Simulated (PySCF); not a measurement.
Species: C4H7F2O (doublet state).
Atom-mapped SMILES: `[CH2:1][C@:2]([F:3])([CH2:4][F:5])[O:6][CH3:7]` (hydrogens: H8, H9 on C1; H10, H11 on C4; H12, H13, H14 on C7)

Geometry (GFN2-xTB, Å), atoms numbered from 1 in this order:
```
atom  x, y, z in Å
C1    -0.630    1.135    0.672
C2    -0.292    0.077   -0.295
F3     0.053    0.671   -1.511
C4    -1.492   -0.873   -0.577
F5    -2.667   -0.189   -0.652
O6     0.737   -0.774    0.086
C7     1.976   -0.124    0.334
H8    -0.922    2.100    0.313
H9    -0.745    0.873    1.704
H10   -1.566   -1.594    0.241
H11   -1.330   -1.376   -1.534
H12    2.355    0.349   -0.575
H13    1.868    0.632    1.117
H14    2.657   -0.907    0.656
```

The hyperfine couplings belong to this conformer and change with its torsions.

Level of theory: UKS B3LYP, pcH-1 on C F H O, non-relativistic, mean-field spin-orbit, GIAO in PySCF. Geometry: GFN2-xTB, one conformer, isolated molecule. The geometry wasn't refined by DFT: couplings that depend on bond lengths, twists or pyramidal angles can differ widely from those at the functional's own minimum. Stability of the SCF solution: not tested.

Question: What is the g tensor, term by term?

Answer: 
```
                    Δg (ppm)     1     2     3
relativistic mass correction  -147  -147  -147
            gauge correction    15    48    33
   orbital Zeeman/spin–orbit   -26   395   541
                       total  -158   297   427
```

So g = 2.00216, 2.00262, 2.00275 and g_iso = 2.00251; the tensor is rhombic: the two nearest values differ by 22 % of g3 − g1. 

Question: Average each term over the three axes. Which is largest in size?

Answer: The orbital-Zeeman/spin–orbit term 303, the mass correction -147 and the gauge correction 32 ppm, for a total of 188 ppm. The orbital-Zeeman/spin–orbit term is the largest in size. The mass correction is the same along every axis, so the anisotropy comes from the other two: their spans along these axes are 33 (gauge) and 567 ppm (orbital Zeeman/spin–orbit).

Question: What are the electron Larmor frequencies g μB B/h along the three axes at 1200 mT?

Answer: 33.6273, 33.6349, 33.6371 GHz for g1, g2 and g3, a range of 9.8 MHz.

Question: At 9.576 GHz, how far is the centre of the isotropic spectrum from where a free electron (g = 2.002319) resonates?

Answer: B = hν/(g μB) with μB/h = 13.99624 MHz/mT gives 341.70 mT for the free electron and 341.66 mT at g_iso, 0.03 mT lower.

Question: In a frozen sample, at which fields do the three g values resonate at 9.5, 34, 94 and 263 GHz (hyperfine left aside), and which band first spreads them over more than twice a line width of 0.5 mT?

Answer: 
```csv
band,GHz,B(g3) mT,B(g2) mT,B(g1) mT,spread mT
X,9.5,338.91,338.93,339.01,0.10
Q,34.0,1212.95,1213.02,1213.30,0.35
W,94.0,3353.44,3353.66,3354.42,0.98
J,263.0,9382.50,9383.10,9385.23,2.74
```

The spread grows in proportion to the frequency. J band is the first where it exceeds 1.0 mT.

The largest Mulliken spin population is on C1 (+1.07). The angles at C1 add up to 359.1°, so it is planar; its axial dipolar tensor and the negative couplings of its protons fit spin in a p orbital normal to that plane.

The HOMO–LUMO gaps are 8.01 eV among the α and 5.54 eV among the β orbitals.

On one thread, Arm Neoverse V1 (aarch64), no GPU (shared host), this took 45 s of wall time (grids of density and orbitals included) and 0.98 GiB of memory at its peak.
